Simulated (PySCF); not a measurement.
C2H10BN, triplet, at the geometry of the source list (a higher spin typed on purpose: for a closed-shell molecule this is an excited state). Base run: PBE0/6-31G* run with PySCF.

Input for PySCF:
```python
from pyscf import gto, scf, dft, solvent

mol = gto.M(
    atom='''
B     1.26020000    0.28390000    0.81230000
H     1.85310000   -0.72140000    1.06560000
H     1.76700000    0.91240000   -0.06500000
H     1.04010000    0.93760000    1.78550000
C    -0.11100000   -1.14090000   -0.83980000
N    -0.21510000   -0.19050000    0.25820000
C    -1.04030000    0.95310000   -0.10690000
H    -1.09610000   -1.46880000   -1.18590000
H     0.41770000   -0.66490000   -1.66360000
H     0.46640000   -2.00490000   -0.51880000
H    -0.62900000   -0.65580000    1.06190000
H    -2.04250000    0.64620000   -0.42110000
H    -0.55490000    1.48450000   -0.92360000
H    -1.11570000    1.62940000    0.74110000
''',
    basis='6-31g*',
    spin=2,
    verbose=4,
)

mf = dft.UKS(mol)
mf.xc = 'pbe0'
mf.kernel()
```

Each row names what was changed in the base input (with any setting that the change needs).

```
change                                                          ΔE vs base (kcal/mol)  dipole (D)
--------------------------------------------------------------  ---------------------  ----------
base                                                                            0.000        0.82
model = IEF-PCM; solvent = dichloromethane; lebedev_order = 41                  -1.89        1.47
model = IEF-PCM; solvent = dichloromethane; vdw_scale = 1.0                     -3.51        0.96
model = IEF-PCM; solvent = tetrahydrofuran                                      -1.77        1.40
model = IEF-PCM; solvent = dichloromethane; vdw_scale = 1.4                     -1.07        1.30
model = ddCOSMO; solvent = dichloromethane                                      -1.36        1.39
model = C-PCM; solvent = dichloromethane                                        -2.08        1.63
model = IEF-PCM; solvent = dichloromethane; r_probe = 0.5                       -0.72        1.15
model = IEF-PCM; solvent = dichloromethane                                      -1.88        1.47
model = IEF-PCM; solvent = n-hexane                                             -0.66        0.96
model = COSMO; solvent = dichloromethane                                        -1.91        1.49
```

The base is the gas phase, so ΔE is the electrostatic part of solvation at a fixed geometry, without cavity and dispersion terms.

Open shells are given as the SCF converged; they aren't shown to be the lowest states, and a large step between rows can be another state.
